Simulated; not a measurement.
Values are calculated unless marked as measured or tabulated.
Am14+, configuration [Hg] 6p1.

Code: a radial shooting solver on a logarithmic mesh with Libxc functionals. Model: Dirac Kohn-Sham, PBE, spin-unpolarised, spherical densities, point nucleus; open shells are shared between the two j in proportion to 2j + 1.

Energy parts (hartree):
total: -30468.5383
kinetic: 38129.6438
electron-nucleus: -78634.9604
Hartree: 10535.5134
exchange-correlation: -498.7350

Orbitals (lengths in bohr, moments of r in powers of bohr; <r^-3> diverges for s and p1/2):
[
 {"orbital": "1s1/2", "occ.": "2", "eigenvalue (hartree)": "-4615.415", "<r^-3>": "-", "<1/r>": "130.7", "<r^4>": "1.641e-07", "<r^2>": "0.0002382", "small-component weight": "1.38e-01"},
 {"orbital": "2s1/2", "occ.": "2", "eigenvalue (hartree)": "-880.1341", "<r^-3>": "-", "<1/r>": "33.25", "<r^4>": "0.00002192", "<r^2>": "0.003492", "small-component weight": "3.27e-02"},
 {"orbital": "2p1/2", "occ.": "2", "eigenvalue (hartree)": "-849.5310", "<r^-3>": "-", "<1/r>": "33.10", "<r^4>": "0.00001244", "<r^2>": "0.002391", "small-component weight": "3.28e-02"},
 {"orbital": "2p3/2", "occ.": "4", "eigenvalue (hartree)": "-684.2033", "<r^-3>": "39730", "<1/r>": "23.65", "<r^4>": "0.00002484", "<r^2>": "0.003553", "small-component weight": "2.73e-02"},
 {"orbital": "3s1/2", "occ.": "2", "eigenvalue (hartree)": "-231.4599", "<r^-3>": "-", "<1/r>": "12.04", "<r^4>": "0.0007787", "<r^2>": "0.02262", "small-component weight": "1.13e-02"},
 {"orbital": "3p1/2", "occ.": "2", "eigenvalue (hartree)": "-217.6166", "<r^-3>": "-", "<1/r>": "11.92", "<r^4>": "0.0006575", "<r^2>": "0.02027", "small-component weight": "1.12e-02"},
 {"orbital": "3p3/2", "occ.": "4", "eigenvalue (hartree)": "-179.1892", "<r^-3>": "9996", "<1/r>": "9.417", "<r^4>": "0.001087", "<r^2>": "0.02635", "small-component weight": "9.60e-03"},
 {"orbital": "3d3/2", "occ.": "4", "eigenvalue (hartree)": "-157.6828", "<r^-3>": "1784", "<1/r>": "9.320", "<r^4>": "0.0006821", "<r^2>": "0.01969", "small-component weight": "9.50e-03"},
 {"orbital": "3d5/2", "occ.": "6", "eigenvalue (hartree)": "-150.0397", "<r^-3>": "1347", "<1/r>": "8.834", "<r^4>": "0.0007860", "<r^2>": "0.02130", "small-component weight": "9.10e-03"},
 {"orbital": "4s1/2", "occ.": "2", "eigenvalue (hartree)": "-66.92890", "<r^-3>": "-", "<1/r>": "5.166", "<r^4>": "0.01550", "<r^2>": "0.1040", "small-component weight": "4.15e-03"},
 {"orbital": "4p1/2", "occ.": "2", "eigenvalue (hartree)": "-60.64567", "<r^-3>": "-", "<1/r>": "5.048", "<r^4>": "0.01566", "<r^2>": "0.1034", "small-component weight": "4.04e-03"},
 {"orbital": "4p3/2", "occ.": "4", "eigenvalue (hartree)": "-50.43957", "<r^-3>": "2692", "<1/r>": "4.189", "<r^4>": "0.02459", "<r^2>": "0.1300", "small-component weight": "3.42e-03"},
 {"orbital": "4d3/2", "occ.": "4", "eigenvalue (hartree)": "-40.56396", "<r^-3>": "454.6", "<1/r>": "4.013", "<r^4>": "0.02524", "<r^2>": "0.1282", "small-component weight": "3.21e-03"},
 {"orbital": "4d5/2", "occ.": "6", "eigenvalue (hartree)": "-38.70653", "<r^-3>": "333.6", "<1/r>": "3.843", "<r^4>": "0.02851", "<r^2>": "0.1365", "small-component weight": "3.06e-03"},
 {"orbital": "4f5/2", "occ.": "6", "eigenvalue (hartree)": "-25.72386", "<r^-3>": "84.28", "<1/r>": "3.592", "<r^4>": "0.02834", "<r^2>": "0.1271", "small-component weight": "2.73e-03"},
 {"orbital": "4f7/2", "occ.": "8", "eigenvalue (hartree)": "-25.22449", "<r^-3>": "78.56", "<1/r>": "3.528", "<r^4>": "0.03003", "<r^2>": "0.1310", "small-component weight": "2.67e-03"},
 {"orbital": "5s1/2", "occ.": "2", "eigenvalue (hartree)": "-22.00325", "<r^-3>": "-", "<1/r>": "2.338", "<r^4>": "0.2558", "<r^2>": "0.4294", "small-component weight": "1.41e-03"},
 {"orbital": "5p1/2", "occ.": "2", "eigenvalue (hartree)": "-19.47973", "<r^-3>": "-", "<1/r>": "2.230", "<r^4>": "0.2973", "<r^2>": "0.4598", "small-component weight": "1.31e-03"},
 {"orbital": "5p3/2", "occ.": "4", "eigenvalue (hartree)": "-16.87405", "<r^-3>": "691.9", "<1/r>": "1.920", "<r^4>": "0.4523", "<r^2>": "0.5686", "small-component weight": "1.11e-03"},
 {"orbital": "5d3/2", "occ.": "4", "eigenvalue (hartree)": "-13.12379", "<r^-3>": "102.8", "<1/r>": "1.731", "<r^4>": "0.6517", "<r^2>": "0.6724", "small-component weight": "9.34e-04"},
 {"orbital": "5d5/2", "occ.": "6", "eigenvalue (hartree)": "-12.70865", "<r^-3>": "75.23", "<1/r>": "1.672", "<r^4>": "0.7262", "<r^2>": "0.7105", "small-component weight": "8.92e-04"},
 {"orbital": "6s1/2", "occ.": "2", "eigenvalue (hartree)": "-9.63527", "<r^-3>": "-", "<1/r>": "1.158", "<r^4>": "3.311", "<r^2>": "1.569", "small-component weight": "5.01e-04"},
 {"orbital": "6p1/2", "occ.": "0.333333", "eigenvalue (hartree)": "-8.67743", "<r^-3>": "-", "<1/r>": "1.090", "<r^4>": "4.134", "<r^2>": "1.749", "small-component weight": "4.58e-04"},
 {"orbital": "6p3/2", "occ.": "0.666667", "eigenvalue (hartree)": "-7.91219", "<r^-3>": "208.5", "<1/r>": "0.9770", "<r^4>": "5.807", "<r^2>": "2.079", "small-component weight": "4.02e-04"}
]

The highest occupied level is 6p3/2 at -215.30 eV. For comparison, the ionisation energy in NIST's Atomic Spectra Database is 242 eV (theoretical). In exact Kohn-Sham theory the highest level is minus the ionisation energy; the functional's error, spin-orbit coupling or QED terms that a run lacks, the filling of open shells and the uncertainty of a tabulated value can all part the two. Summed over all electrons, <r^2> = 20.61 bohr^2, which gives a Langevin (diamagnetic) susceptibility term of -16.3 x 10^-6 cm^3/mol.

Beside tabulated values, note that spin-unpolarised runs miss the spin-polarisation part of the exchange energy of open shells.

The calculation behind this took 0.21 s of wall time on one thread (processor not recorded).
